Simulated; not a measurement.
Values are calculated unless marked as measured or tabulated.
Db4+, configuration [Rn] 5f14 6d1. Code: a radial shooting solver on a logarithmic mesh with Libxc functionals. Model: Dirac Kohn-Sham, BLYP, spin-unpolarised, spherical densities, finite nucleus; open shells fill j = l - 1/2 first; Fermi nuclear charge, rms radius 5.96 fm (estimated from 0.836 A^(1/3) + 0.57 fm).

X-ray form factor f0, the Fourier transform of the density (f0(0) = 101):

| sin(theta)/lambda (1/angstrom) | f0 (electrons) |
|---|---|
| 0.05 | 100.191 |
| 0.1 | 97.883 |
| 0.15 | 94.386 |
| 0.2 | 90.103 |
| 0.25 | 85.426 |
| 0.3 | 80.673 |
| 0.4 | 71.735 |
| 0.5 | 64.100 |
| 0.6 | 57.802 |
| 0.8 | 48.275 |
| 1 | 41.450 |
| 1.25 | 35.121 |
| 1.5 | 30.125 |
| 2 | 22.307 |

Run time: the calculation behind this took 0.21 s of wall time on one thread (processor not recorded).
